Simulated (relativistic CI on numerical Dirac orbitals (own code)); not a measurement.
## Forbidden lines of Bk⁶¹⁺

Computed by Dirac-Coulomb-Breit CI, separate exchange-only KLI orbitals for each configuration, model QED (radiative potential, 1s self-energy scaled to tabulated hydrogen-like ionisation energies), unscaled Slater integrals (own radial code, finite nucleus).

CI space (outside the closed core [Ar] 3d10): 4s2.4p6, 4s2.4p5.4d, 4s2.4p5.4f, 4s.4p6.4d, 4s.4p6.4f, 4s2.4p5.5s, 4p6.4d.4f, 4s2.4p5.5p, 4s2.4p5.5d, 4s.4p6.5s, 4s2.4p5.5f, 4s.4p6.5p, 4s2.4p5.5g, 4p6.4f.5s, 4s.4p6.5d, 4s2.4p5.6s, 4s.4p6.5f, 4s2.4p5.6p, 4s.4p6.5g, 4s2.4p5.6d, 4s2.4p5.6f, 4p6.4d2, 4p5.4d3, 4p5.4d2.4f, 4p5.4d2.5s, 4p5.4d2.5p, 4p6.4f2, 4p5.4d.4f2, 4p5.4f3, 4p5.4f2.5s, 4p5.4f2.5p, 4p6.4d.5s, 4p5.4d.4f.5s, 4p5.4d.5s2, 4p5.4d.5s.5p. Double excitations out of closed p, d and f shells are left out; levels of such configurations are missing from the list, as are those of other unlisted configurations, and high levels can miss mixing partners. These lack a partner that the ground configuration has and come out too high: 4s2.4p5.5d, 4s2.4p5.5f, 4s2.4p5.5g, 4s2.4p5.6s, 4s2.4p5.6p.

```tsv
λ vac (Å)	Lower	Upper	Type	A (s⁻¹)	gf	Branching (%)
10.561	4s2.4p5.4d 3P°_0 [2]	4s2.4p5.5s 3P°_2 [34]	E2	1.33e+09	1.11e-04	4.6
10.593	4s2.4p5.4d 3F°_2 [18]	4s2.4p5.5s 3P°_0 [52]	E2	1.17e+10	1.97e-04	2.1
10.640	4s2.4p5.4d 3P°_1 [3]	4s2.4p5.5s 3P°_2 [34]	E2	3.74e+09	3.17e-04	13.0
10.662	4s2.4p5.4d 3F°_3 [4]	4s2.4p5.5s 3P°_2 [34]	E2	3.66e+09	3.12e-04	12.7
10.684	4s2.4p5.4d 3D°_2 [5]	4s2.4p5.5s 3P°_2 [34]	E2	4.49e+09	3.84e-04	15.5
11.387	4s2.4p5.4d 3P°_2 [20]	4s2.4p5.5s 3P°_0 [52]	E2	1.50e+10	2.92e-04	2.7
11.396	4s2.4p5.4d 3F°_4 [6]	4s2.4p5.5s 3P°_2 [34]	E2	9.81e+09	9.55e-04	34.0
11.437	4s2.4p5.4d 1D°_2 [7]	4s2.4p5.5s 3P°_2 [34]	E2	1.47e+09	1.44e-04	5.1
11.521	4s2.4p5.4d 3D°_3 [8]	4s2.4p5.5s 3P°_2 [34]	E2	4.15e+09	4.13e-04	14.4
13.302	4s.4p6.4d 1D_2 [25]	4p6.4d2 1S_0 [60]	E2	7.61e+09	2.02e-04	n/a
13.329	4s.4p6.4d 3D_3 [24]	4p6.4d2 1D_2 [59]	E2	1.54e+09	2.05e-04	n/a
13.363	4s.4p6.4d 3D_1 [22]	4p6.4d2 3P_1 [47]	E2	3.32e+09	2.67e-04	n/a
13.398	4s.4p6.4d 3D_1 [22]	4p6.4d2 3P_2 [45]	E2	2.36e+09	3.18e-04	n/a
13.405	4s.4p6.4d 3D_3 [24]	4p6.4d2 3F_4 [58]	E2	4.50e+09	1.09e-03	n/a
13.433	4s.4p6.4d 3D_2 [23]	4p6.4d2 1G_4 [46]	E2	2.98e+09	7.26e-04	n/a
13.449	4s.4p6.4f 3F°_4 [32]	4p5.4d3 3H°_6 [164]	E2	3.40e+08	1.20e-04	n/a
13.465	4s.4p6.4d 3D_2 [23]	4p6.4d2 3P_2 [45]	E2	1.11e+09	1.50e-04	n/a
13.488	4s.4p6.4d 3D_1 [22]	4p6.4d2 3F_3 [44]	E2	1.41e+09	2.69e-04	n/a
13.510	4s.4p6.4d 1D_2 [25]	4p6.4d2 1D_2 [59]	E2	5.65e+09	7.74e-04	n/a
13.557	4s.4p6.4d 3D_2 [23]	4p6.4d2 3F_3 [44]	E2	2.36e+09	4.55e-04	n/a
13.588	4s.4p6.4d 1D_2 [25]	4p6.4d2 3F_4 [58]	E2	2.47e+09	6.14e-04	n/a
13.602	4s.4p6.4f 3F°_4 [32]	4p6.4d.4f 3H°_6 [154]	E2	3.07e+09	1.11e-03	n/a
13.643	4s.4p6.4f 3F°_4 [32]	4p6.4d.4f 3F°_4 [153]	E2	1.35e+09	3.38e-04	n/a
13.731	4s.4p6.4f 1F°_3 [33]	4p6.4d.4f 3F°_4 [153]	E2	1.56e+09	3.97e-04	n/a
14.582	4s.4p6.4d 3D_3 [24]	4p6.4d2 3P_1 [47]	E2	2.11e+09	2.02e-04	n/a
14.582	4s.4p6.4d 3D_2 [23]	4p6.4d2 3P_0 [43]	E2	4.60e+09	1.47e-04	n/a
14.585	4s.4p6.4d 3D_3 [24]	4p6.4d2 1G_4 [46]	E2	9.46e+08	2.71e-04	n/a
14.622	4s.4p6.4d 3D_3 [24]	4p6.4d2 3P_2 [45]	E2	1.75e+09	2.81e-04	n/a
14.730	4s.4p6.4d 3D_3 [24]	4p6.4d2 3F_3 [44]	E2	1.29e+09	2.95e-04	n/a
14.744	4s.4p6.4d 3D_1 [22]	4p6.4d2 3F_2 [41]	E2	1.42e+09	2.31e-04	n/a
14.802	4s.4p6.4d 1D_2 [25]	4p6.4d2 1G_4 [46]	E2	1.50e+09	4.44e-04	n/a
14.826	4s.4p6.4d 3D_2 [23]	4p6.4d2 3F_2 [41]	E2	2.88e+09	4.74e-04	n/a
14.841	4s.4p6.4d 1D_2 [25]	4p6.4d2 3P_2 [45]	E2	6.07e+08	1.00e-04	n/a
14.866	4s.4p6.4f 3F°_4 [32]	4p5.4d3 5S°_2 [105]	E2	6.71e+08	1.11e-04	n/a
14.942	4s.4p6.4f 3F°_2 [30]	4p6.4d.4f 3H°_4 [99]	E2	1.30e+09	3.92e-04	n/a
14.951	4s.4p6.4f 1F°_3 [33]	4p6.4d.4f 3H°_5 [106]	E2	6.33e+08	2.33e-04	n/a
14.952	4s.4p6.4d 1D_2 [25]	4p6.4d2 3F_3 [44]	E2	6.18e+08	1.45e-04	n/a
14.992	4s.4p6.4f 3F°_3 [31]	4p6.4d.4f 3H°_4 [99]	E2	6.74e+08	2.04e-04	n/a
30.134	4s2.4p5.4d 3F°_4 [6]	4s2.4p5.4d 3F°_3 [21]	M1	3.75e+08	3.57e-04	46.1
30.704	4s2.4p5.4d 1D°_2 [7]	4s2.4p5.4d 3P°_2 [20]	M1	2.22e+08	1.57e-04	30.6
30.922	4s2.4p5.4d 3F°_3 [4]	4s2.4p5.4d 3F°_2 [18]	M1	3.93e+08	2.82e-04	57.2
31.019	4s2.4p5.4d 3D°_3 [8]	4s2.4p5.4d 3F°_3 [21]	M1	1.56e+08	1.58e-04	19.2
31.101	4s2.4p5.4d 3D°_2 [5]	4s2.4p5.4d 3F°_2 [18]	M1	1.39e+08	1.01e-04	20.3
31.314	4s2.4p5.4d 3D°_3 [8]	4s2.4p5.4d 3P°_2 [20]	M1	1.73e+08	1.27e-04	23.8
33.529	4s2.4p5.4d 1P°_1 [9]	4s2.4p5.4d 3P°_2 [20]	M1	1.62e+08	1.36e-04	22.2
```

Terms are leading LS components. Brackets give the number of a level in order of energy, since labels repeat. The list gives strong lines, with weight on those to low levels, among the lowest 400 of 2891 levels, so that lines to higher ones, which can be the strongest, are missing. Levels whose partners in the same complex of configurations lie outside the list can be far off, and so can their lines. Rates are taken at the computed energies, electric ones in the length gauge.

At this charge energies of transitions that change n are usually good to better than 1 %, and those within a shell (Δn = 0) to a few per cent.

From the table, what is the radiative lifetime of 4s2.4p5.5s 3P°_2?

The listed rates from this level add up to about 2.86e+10 s⁻¹, 99 % of its decay; with all channels τ = 3.46e-11 s.

LS names give the leading component of a level, which can be under half, so a name can repeat, a term be missing and a line seem to break the LS rules.

Timing: the run behind this needed 5.2 s of wall time on one thread of Intel Xeon Platinum 8375C (Ice Lake). The host was shared, so the time is rough.
